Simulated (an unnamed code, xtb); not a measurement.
One start, two levels: CH6Si3, drawn as [SiH3][C@H]1[Si][SiH2]1.

```xyz
10

Si    -0.3208     1.2096    -0.7261
Si     1.9083    -0.1788     0.9003
Si    -0.0921    -1.2586     1.1281
C      0.5741    -0.3886    -0.3573
H     -0.5688     1.9536     0.5187
H     -1.6048     0.9069    -1.3750
H      0.5019     2.0295    -1.6273
H     -1.1643    -0.5040     1.7955
H     -0.0662    -2.7181     0.9513
H      0.8328    -1.0515    -1.2082
```
Charge 0, spin multiplicity 1.

With GFN2-xTB in xtb 6.7.1 the first stationary point (minimum) lies 0.416 eV below the start; the intended bonds are there; point group C1.

Q: What does PBE0/def2-TZVP, restricted in the unnamed code give from the same start?

A: A different structure: the first stationary point (minimum) lies 0.56 eV below the start; it rearranges (formed Si1–Si2, Si2–H5); point group C1.
Distances (Å): Si1–Si2 2.530, Si1–C4 1.803, Si1–H5 1.623, Si1–H6 1.484, Si1–H7 1.480, Si2–Si3 2.325, Si2–C4 2.037, Si2–H5 1.758, Si3–C4 1.850, Si3–H8 1.486, Si3–H9 1.483, C4–H10 1.083; angles (°): Si2–Si1–C4 52.9, Si2–Si1–H5 43.6, Si2–Si1–H6 128.1, Si2–Si1–H7 112.3, C4–Si1–H5 94.8, C4–Si1–H6 120.5, C4–Si1–H7 118.8, H5–Si1–H6 99.3, H5–Si1–H7 105.5, H6–Si1–H7 112.4, Si1–Si2–Si3 73.8, Si1–Si2–C4 44.9, Si1–Si2–H5 39.6, Si3–Si2–C4 49.7 (the first ones only). PBE0: Another start of this set ends 0.137 eV lower at this level (C1[Si][SiH2][SiH2]1; C1). Bonds are judged by distance (1.2 times the sum of covalent radii, 1.32 for bridging hydrogen, 1.5 where pieces are held stiffly; atoms across a flat four-ring of two O, N, S or halogen bridges, and doubly bridged s-block atoms, are not joined).
